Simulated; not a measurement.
Kinetic energies: the exact non-interacting value of the Kohn-Sham orbitals and orbital-free approximations, in hartree. Species: Li+ [He]; Po77+ [He] 2s2 2p3; Zr4+ [Kr]. Calculated with a radial shooting solver on a logarithmic mesh with Libxc functionals: non-relativistic Kohn-Sham, PBE, spin-polarised, spherical densities, point nucleus. Every spin shell is full or empty, so the densities are truly spherical. Functionals are evaluated on that one density, not self-consistently.

| functional | Li+ | Po77+ | Zr4+ |
|---|---|---|---|
| exact | 7.21521 | 11104.2 | 3535.95 |
| Thomas-Fermi | 6.4970 | 10228 | 3335.7 |
| von Weizsacker | 7.2152 | 7417.5 | 1584.8 |
| TF + vW | 13.712 | 17646 | 4920.5 |
| TF + vW/5 | 7.9400 | 11712 | 3652.6 |
| LC94 | 7.2710 | 11098 | 3538.5 |
| Perdew 92 | 7.3003 | 11054 | 3512.1 |
| Thakkar | 7.2905 | 11078 | 3518.8 |
| Pearson | 6.9463 | 10824 | 3500.9 |
| PG1 | 11.032 | 14423 | 4121.0 |
| DePristo-Kress | 7.2922 | 11052 | 3534.0 |
| Ernzerhof | 7.5508 | 11190 | 3523.2 |

Time and hardware: 3 timed runs behind this took 0.17 to 0.37 s of wall time each, on one thread (processor not recorded).
